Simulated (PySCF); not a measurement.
Lowest empty level (eV) of eight silicon and germanium compounds: PBE beside CAM-B3LYP, computed with PySCF for isolated molecules in the bases named; differences from unrounded values. The eight are the first of their class met in an unordered collection, after screening for sound electronic states; none was chosen by its value. Each molecule has one DFT geometry for both levels.

```tsv
molecule	basis	CAM-B3LYP	PBE	difference
C3H4O2Si, SMILES O=C1C=C[SiH2]O1	def2-TZVP	-0.80	-2.90	-2.10
C3H6OSi, SMILES O=C1CC[SiH2]1	def2-TZVP	-0.24	-2.56	-2.32
B(Cl)(Me)(OSiH3) (CH6BClOSi), SMILES CB(O[SiH3])Cl	def2-TZVP	0.87	-1.08	-1.95
disilanyl(ethenyl)silane (C2H10Si3), SMILES C=C[SiH2][SiH2][SiH3]	def2-TZVP	0.40	-1.70	-2.10
chloro(disilanyl)silane (ClH₇Si₃), SMILES [SiH3][SiH2][SiH2]Cl	def2-TZVP	0.31	-1.60	-1.91
F2H4OSi2, SMILES F[SiH](O[SiH3])F	def2-TZVP	0.83	-1.04	-1.87
C₃H₁₃NSi₂, SMILES [SiH3]C(NC)(C)[SiH3]	def2-TZVP	1.33	-0.45	-1.78
GeH4OSe, SMILES O[Se][GeH3]	def2-TZVPD	-0.67	-2.66	-1.99
```

PBE lies below CAM-B3LYP in 8 and above it in 0 of the eight; the mean signed difference is -2.00 and the largest -2.32 eV.
